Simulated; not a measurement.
Cu3+, configuration [Ar] 3d8. Method: non-relativistic Kohn-Sham, TPSS, spin-polarised, spherical densities, point nucleus; open shells are filled with parallel spins first; meta-GGA in the generalised Kohn-Sham scheme; computed with a radial shooting solver on a logarithmic mesh with Libxc functionals.

Local quantities along the radius. ELF = 1/(1 + alpha^2) is the electron localisation function; alpha = (tau - tau_W)/tau_unif compares the Pauli kinetic energy density with that of the uniform gas (summed over spins); s = |grad rho|/(2 (3 pi^2)^(1/3) rho^(4/3)) is the reduced gradient.

r (bohr)	ELF	alpha	s
0.004343	1.000	0.01855	0.3991
0.004936	1.000	0.01943	0.4036
0.005656	1.000	0.02056	0.4091
0.006428	1.000	0.02185	0.4151
0.007364	0.999	0.02352	0.4224
0.00837	0.999	0.02546	0.4304
0.009589	0.999	0.02803	0.4403
0.0109	0.999	0.03109	0.4511
0.01239	0.999	0.03497	0.4636
0.01419	0.998	0.04035	0.4790
0.01613	0.998	0.04705	0.4960
0.01848	0.997	0.05668	0.5169
0.021	0.995	0.06920	0.5399
0.02406	0.992	0.08804	0.5683
0.02735	0.987	0.1138	0.5989
0.03108	0.978	0.1517	0.6335
0.03561	0.957	0.2133	0.6737
0.04047	0.916	0.3031	0.7127
0.04637	0.830	0.4519	0.7496
0.0527	0.694	0.6636	0.7702
0.06038	0.513	0.9751	0.7598
0.06862	0.369	1.308	0.7024
0.07799	0.293	1.552	0.5950
0.08936	0.292	1.557	0.4553
0.1016	0.363	1.325	0.3479
0.1164	0.501	0.9981	0.2941
0.1322	0.642	0.7461	0.2994
0.1515	0.751	0.5764	0.3473
0.1722	0.801	0.4978	0.4175
0.1957	0.807	0.4890	0.5040
0.2242	0.753	0.5731	0.6063
0.2548	0.611	0.7983	0.6946
0.292	0.378	1.282	0.7262
0.3318	0.227	1.844	0.6235
0.3802	0.211	1.935	0.3968
0.4321	0.326	1.438	0.2409
0.4911	0.526	0.9491	0.2148
0.5626	0.692	0.6675	0.2753
0.6395	0.762	0.5582	0.3664
0.7326	0.777	0.5353	0.4773
0.8327	0.751	0.5760	0.5944
0.954	0.679	0.6868	0.7413
1.084	0.566	0.8762	0.9124
1.232	0.414	1.189	1.130
1.412	0.250	1.733	1.434
1.605	0.133	2.554	1.814
1.838	0.060	3.950	2.373
2.089	0.026	6.097	3.152
2.394	0.010	10.12	4.476
2.721	0.003	17.51	6.592
3.092	0.001	33.42	10.32
3.543	0.000	76.02	17.85
4.026	0.000	191.1	32.22
4.613	0.000	609.9	66.03

On this mesh the ELF has minima near r = 0.089, 0.38 bohr, which separate the shells, and maxima near 0.20 (0.81), 0.73 (0.78).

Self-consistent cycle (total energy in hartree, residual of the potential): 1: -1631.716687, 8e+00; 2: -1636.411469, 4e+00; 3: -1638.013466, 7e-01; 4: -1637.958458, 9e-01; 5: -1638.099159, 9e-02; 6: -1638.100635, 2e-02; 7: -1638.100705, 6e-03; 8: -1638.100714, 7e-04; 9: -1638.100714, 7e-05; 10: -1638.100714, 3e-06.

Run time: the run behind this took 0.21 s of wall time on one thread of Arm Neoverse N1. The host was shared with other jobs.
